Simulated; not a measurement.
H$_{2}$P, charge +1, singlet, geometry from GFN2-xTB (a state made from the parent by changing its charge). Base run: the program with MP2/def2-TZVP.

The program was given this input:
Input:
```yaml
crystal:
  periodic: [false, false, false]
  atoms:
    - {symbol: P, position_ang: [0.00298876, -0.00086836, 0.11361593]}
    - {symbol: H, position_ang: [-0.02221062, 1.04462925, -0.84419066]}
    - {symbol: H, position_ang: [-0.02262082, -1.03160389, -0.86004835]}
basis:
  gaussian:
    orbitals: def2-TZVP
total_charge: 1
magnetization: {spin_polarized: false}
correlation: {method: mp2}
```

The base run was repeated with changes; each row names its change, and settings that it needs were set with it.

```json
[
 {"change": "base", "basis functions": "49", "E (Eh)": "-341.65359", "MP2 correlation (Eh)": "-0.11395"},
 {"change": "basis = 6-31G*", "basis functions": "23", "E (Eh)": "-341.58644", "MP2 correlation (Eh)": "-0.08020"},
 {"change": "basis = 6-31+G*", "basis functions": "27", "E (Eh)": "-341.58735", "MP2 correlation (Eh)": "-0.08073"},
 {"change": "basis = pc-1", "basis functions": "…", "E (Eh)": "…", "MP2 correlation (Eh)": "…"},
 {"change": "basis = cc-pV(D+d)Z", "basis functions": "…", "E (Eh)": "…", "MP2 correlation (Eh)": "…"},
 {"change": "basis = 6-311G**", "basis functions": "39", "E (Eh)": "-341.63307", "MP2 correlation (Eh)": "-0.09924"},
 {"change": "basis = aug-cc-pVDZ", "basis functions": "45", "E (Eh)": "-341.63063", "MP2 correlation (Eh)": "-0.09926"},
 {"change": "basis = aug-pcseg-1", "basis functions": "45", "E (Eh)": "…", "MP2 correlation (Eh)": "…"},
 {"change": "basis = 6-311++G**", "basis functions": "45", "E (Eh)": "-341.63416", "MP2 correlation (Eh)": "-0.09936"},
 {"change": "basis = 6-311+G(2d,p)", "basis functions": "…", "E (Eh)": "…", "MP2 correlation (Eh)": "…"},
 {"change": "basis = def2-TZVPD", "basis functions": "61", "E (Eh)": "-341.65477", "MP2 correlation (Eh)": "-0.11477"},
 {"change": "basis = pc-2", "basis functions": "62", "E (Eh)": "-341.65774", "MP2 correlation (Eh)": "-0.11778"},
 {"change": "basis = cc-pVTZ", "basis functions": "62", "E (Eh)": "-341.66548", "MP2 correlation (Eh)": "-0.12119"}
]
```

Question: Complete the blanks.

Answer: 
- basis = pc-1, basis functions: 28
- basis = pc-1, E (Eh): -341.61033
- basis = pc-1, MP2 correlation (Eh): -0.09462
- basis = cc-pV(D+d)Z, basis functions: 33
- basis = cc-pV(D+d)Z, E (Eh): -341.63100
- basis = cc-pV(D+d)Z, MP2 correlation (Eh): -0.09706
- basis = aug-pcseg-1, E (Eh): -341.59889
- basis = aug-pcseg-1, MP2 correlation (Eh): -0.09548
- basis = 6-311+G(2d,p), basis functions: 47
- basis = 6-311+G(2d,p), E (Eh): -341.64093
- basis = 6-311+G(2d,p), MP2 correlation (Eh): -0.10294

Totals compare only among sets that treat the same electrons; sets with core potentials leave the core out.
